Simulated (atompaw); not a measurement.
## PBE PAW (atompaw) dataset for francium, scalar-relativistic all-electron reference.

The input file (atompaw 4.2.0.5):

```
Fr 87
GGA-PBE scalarrelativistic loggrid 2001 logderivrange -4 5 226
7 7 5 4 0 0
7 0 1
7 1 0
0 0 0
c
c
c
c
c
v
v
c
c
c
c
v
v
c
c
c
c
2
3.00 2.40 1.95 2.90
n
n
y
0.2
n
custom polynom vanderbiltortho sinc
bessel
3.00
3.00
3.00
3.00
3.00
PWSCFOUT
UPFDX 0.0125d0 UPFXMIN -7.d0 UPFZMESH 87.d0
END
```

Command:

```bash
atompaw < Fr.input > Fr.log
```

The program printed (summary file):

```
Completed calculations for Fr (AE)

 Exchange-correlation type: GGA, Perdew-Burke-Ernzerhof

 Radial integration grid is logarithmic
 r0 =   7.9439872E-05 h =   6.9112689E-03   n =      2001 rmax =   8.0000000E+01

 Scalar relativistic calculation

 AEatom converged in 109 iterations
   nz     =  87.00
   delta  =       1.160176720182E-14

 All Electron Orbital energies:
  n  l      occupancy      energy
  1  0      2.0000000E+00 -7.4542579E+03
  2  0      2.0000000E+00 -1.3636450E+03
  3  0      2.0000000E+00 -3.3637033E+02
  4  0      2.0000000E+00 -8.1383084E+01
  5  0      2.0000000E+00 -1.6300936E+01
  6  0      2.0000000E+00 -2.0914564E+00
  7  0      1.0000000E+00 -1.5945477E-01
  2  1      6.0000000E+00 -1.1521223E+03
  3  1      6.0000000E+00 -2.7678586E+02
  4  1      6.0000000E+00 -6.1890360E+01
  5  1      6.0000000E+00 -1.0550295E+01
  6  1      6.0000000E+00 -8.9726716E-01
  7  1      0.0000000E+00 -4.4502017E-02
  3  2      1.0000000E+01 -2.2077143E+02
  4  2      1.0000000E+01 -4.0818921E+01
  5  2      1.0000000E+01 -4.2350020E+00
  4  3      1.4000000E+01 -1.7946375E+01

 Total energy
   Total                    :   -48517.20280015056051

 ---
 Completed calculations for Fr (SC)

 Exchange-correlation type: GGA, Perdew-Burke-Ernzerhof

 Radial integration grid is logarithmic
 r0 =   7.9439872E-05 h =   6.9112689E-03   n =      2001 rmax =   8.0000000E+01

 Scalar relativistic calculation

 SCatom converged in   4 iterations
   nz     =  87.00
   delta  =       1.875375890807E-16

 Valence Electron Orbital energies:
  n  l      occupancy      energy
   6  0      2.0000000E+00 -2.0914564E+00
   7  0      1.0000000E+00 -1.5945477E-01
   6  1      6.0000000E+00 -8.9726717E-01
   7  1      0.0000000E+00 -4.4502018E-02

 Total energy
   Total                    :   -48517.20280014093441
   Valence                  :     -885.40972022558969

 PAW parameters:
       lmax =            2
         rc =    3.0016088881595420
        irc =         1526
   rc_shape =    2.4060376977547575
    rc_vloc =    1.9554798521318308
    rc_core =    2.9197635108424151
   Vloc: truncated form - Vps(r)=A.sin(qr)/r for r<rc
   Projector type: polynomial pseudization + Vanderbilt ortho.
   Sinc^2 compensation charge shape zeroed at   2.4060E+00

 Number of basis functions     5
 No.   n  nodes  l      Energy         Cp coeff         Occ
  1    6    5    0   -0.2091456E+01  0.1378673E+02  0.2000000E+01
  2    7    6    0   -0.1594548E+00  0.1160186E+03  0.1000000E+01
  3    6    4    1   -0.8972672E+00  0.9396334E+02  0.6000000E+01
  4    7    5    1   -0.4450202E-01  0.1953002E+04  0.0000000E+00
  5  999    3    2    0.2000000E+00  0.1980749E+01  0.0000000E+00

 Eigenvalues of overlap operator (in the basis of projectors):
    1        4.67670320E-01
    2        1.39896767E+00
    3        3.00301417E+00
    4        7.87277352E+01
    5        1.72995413E+03

 Orbital leakage outside PAW augmentation regions
   orb  is_core?  %out_of_sphere
   1 0    T           0.00
   2 0    T           0.00
   3 0    T          -0.00
   4 0    T           0.00
   5 0    T           0.00
   6 0    F           3.23
   7 0    F          93.42
   2 1    T           0.00
   3 1    T          -0.00
   4 1    T          -0.00
   5 1    T           0.00
   6 1    F          16.23
   7 1    F          97.93
   3 2    T           0.00
   4 2    T           0.00
   5 2    T           0.03
   4 3    T           0.00

 Summary of PAW energies
   Total valence energy     :   -885.40972345216915
   Smooth energy            :     17.81137394950862
   One center               :   -903.22109740167775
   Smooth kinetic           :     10.00418212344515
   Vloc energy              :      2.22733592071485
   Smooth exch-corr         :     -7.37930218296539
   One-center xc            :   -848.35641752354604
```

The run took about 1.7 min on one core of a shared server CPU.
